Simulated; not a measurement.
Starting geometry of a relaxation: O3Si3, start arrangement: pentagonal pyramid, atoms in the order Si-O-Si-O-Si-O.

```xyz
6

Si     1.4666     0.0000    -0.1523
O      0.4532     1.3949    -0.1523
Si    -1.1865     0.8621    -0.1523
O     -1.1865    -0.8621    -0.1523
Si     0.4532    -1.3949    -0.1523
O      0.0000     0.0000     0.7615
```
Charge 0, spin multiplicity 1.

Calculation: PBE-D3(BJ)/def2-TZVP, restricted.

After 15 energy evaluations the energy has fallen by 342.3 kcal/mol and the atoms rearrange to a network that is planar, 6 bonds (3 O with 2 neighbours, 3 Si with 2 neighbours). Against the start: No longer counted as bonds: Si1–Si5 (1.72 → 3.14 Å), Si3–O6 (1.73 → 3.34 Å). The end point (D3h): minimum.

Final geometry:
```xyz
6

Si     1.5982     0.7841     0.3489
O      0.2035     1.4800    -0.2981
Si    -1.3562     0.9785    -0.7027
O     -1.3418    -0.6587    -0.2938
Si    -0.2419    -1.7627     0.3538
O      1.1383    -0.8213     0.5919
```

The multiplicity was held at 1; other spin states were not compared, and one may lie lower. Bonds are judged by distance (1.2 times the sum of covalent radii, 1.32 for bridging hydrogen, 1.5 where pieces are held stiffly; atoms across a flat four-ring of two O, N, S or halogen bridges, and doubly bridged s-block atoms, are not joined).
